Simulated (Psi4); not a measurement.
disulfane (H2S2), singlet, at a GFN2-xTB geometry. Base run: MP2/3-21G (Psi4 1.11).

Psi4 was given this input:
```
memory 2 GB

molecule {
0 1
S    -0.89880885    0.02604772    0.48959929
S     0.89707958    0.07839641   -0.48718121
H    -1.52188329   -0.85435140   -0.30564322
H     1.54955162   -0.81675470    0.26695388
}

set {
  basis 3-21g
}

energy('mp2')
print_variables()
```

Each row names what was changed in the base input (with any setting that the change needs).

| change | ΔE vs base (kcal/mol) | SCF-reference <S^2> | SCF cycles |
|---|---|---|---|
| base | 0.000 | 0.000 | 10 |
| charge = 0; multiplicity = 5 | 249.8 | 6.011 | 14 |
| charge = -1; multiplicity = 2 | 48.49 | 0.757 | 14 |
| charge = 2; multiplicity = 1 | ? | 0.000 | 10 |
| reference = unrestricted | 0.000 | 0.000 | 10 |
| charge = 0; multiplicity = 3 | 107.0 | 2.017 | 14 |
| charge = 1; multiplicity = 4 | ? | ? | 15 |
| charge = 1; multiplicity = 2 | 224.8 | 0.757 | 13 |

Q: Fill in the missing entries.

A: 
- charge = 2; multiplicity = 1, ΔE vs base (kcal/mol): 624.1
- charge = 1; multiplicity = 4, ΔE vs base (kcal/mol): 310.5
- charge = 1; multiplicity = 4, SCF-reference <S^2>: 3.764

Open shells are given as the SCF converged; they aren't shown to be the lowest states, and a large step between rows can be another state.

All states are at the same geometry, so the differences are vertical. Another spin state of an ion may lie lower. Anions depend strongly on diffuse functions, and one that lies above the neutral species isn't bound at this level. A row whose <S^2> is well above S(S+1) is a mixture of spin states.
